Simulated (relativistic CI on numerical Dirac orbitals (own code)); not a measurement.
## Calculated levels, Lv XXV

Computed by Dirac-Coulomb-Breit CI, orbitals from a KLI potential per configuration, model QED, unscaled Slater integrals (own radial code, finite nucleus).

CI space (outside the closed core [Xe] 4f14 5d10 6p6): 5f⁶6s², 5f⁸, 5f⁷6s, 5f⁷7s, 5f⁴6s²7s², 5f⁶7s². Levels of other configurations are missing.

The lowest level is 5f⁶6s² ³P0, with 43 % of that term; Hund's rules for 5f⁶6s² give ⁷F with J = 0, of which the calculation keeps J, while another term leads.

```
No.  Configuration  Term   J  E (cm⁻¹)   %  Next component (%)  Landé g
  1         5f⁶6s²    ³P   0       0.0  43               40 ⁵D         
  2         5f⁶6s²    ⁵D   1   61906.1  53               28 ⁷F    1.497
  3         5f⁶6s²    ⁷F   2   91832.8  30               27 ⁵D    1.287
  4         5f⁶6s²    ³H   6   97204.2  20               19 ³K    1.051
  5         5f⁶6s²    ⁷F   3  104938.2  21               15 ³F    1.188
  6         5f⁶6s²    ⁵G   4  114324.5  16               16 ⁷F    1.153
  7         5f⁶6s²    ⁵G   5  116752.5  17               16 ³H    1.124
  8         5f⁶6s²    ⁷F   0  136369.0  58               22 ³P         
  9         5f⁶6s²    ⁷F   2  145225.1  24               21 ⁵D    1.197
 10         5f⁶6s²    ⁵G   6  155660.2  27               23 ⁵L    1.099
 11         5f⁶6s²    ⁷F   3  157012.7  37               21 ³G    1.152
 12         5f⁶6s²    ⁷F   1  163586.2  32               21 ³P    1.171
 13         5f⁶6s²    ⁷F   4  166301.3  35               23 ³H    1.127
 14         5f⁶6s²    ⁵L   7  169383.8  30               28 ³K    1.038
 15         5f⁶6s²    ⁷F   5  169669.0  29               22 ³I    1.106
 16         5f⁶6s²    ⁵D   2  177906.1  29               19 ³F    1.091
 17         5f⁶6s²    ³H   5  178124.0  20               18 ³I    1.037
 18         5f⁶6s²    ³M  10  181199.7  33               22 ¹N    1.043
 19         5f⁶6s²    ³K   8  183533.2  23               22 ¹L    1.035
 20         5f⁶6s²    ³F   3  184240.5  21               16 ⁵H    1.041
 21         5f⁶6s²    ⁵H   4  185682.3  23               14 ³F    1.019
 22         5f⁶6s²    ⁵G   2  186913.9  29               18 ³P    1.103
 23         5f⁶6s²    ³H   6  191655.6  16               14 ¹I    1.059
 24         5f⁶6s²    ³M   9  192692.3  28               19 ⁵L    1.048
 25         5f⁶6s²    ³G   4  193432.2  22               17 ⁵G    1.038
 26         5f⁶6s²    ⁵G   3  194942.4  20               18 ⁵H    1.035
 27         5f⁶6s²    ³H   5  195580.8  26               19 ⁵I    1.070
 28         5f⁶6s²    ³I   6  198241.1  24               20 ³H    1.069
 29         5f⁶6s²    ³K   7  201036.9  26               18 ³L    1.033
 30         5f⁶6s²    ³I   6  201865.9  19               18 ⁵I    1.055
```

Energies count from the lowest computed level.

The mean weight of the leading LS term, summed over parents, in these 30 levels is 28 %, and that of the leading jj configuration (from the same eigenvectors) 88 %, so jj coupling describes them better and the LS labels are nominal.

At this charge energies of transitions that change n are usually good to better than 1 %, and those within a shell (Δn = 0) to a few per cent. Terms inside the open d or f shell come out 10 to 20 % too wide with unscaled integrals.

LS names give the leading component of a level, which can be under half, so a name can repeat, a term be missing and a line seem to break the LS rules.

Cost: the calculation behind this took 1 s of wall time on one thread (processor not recorded).
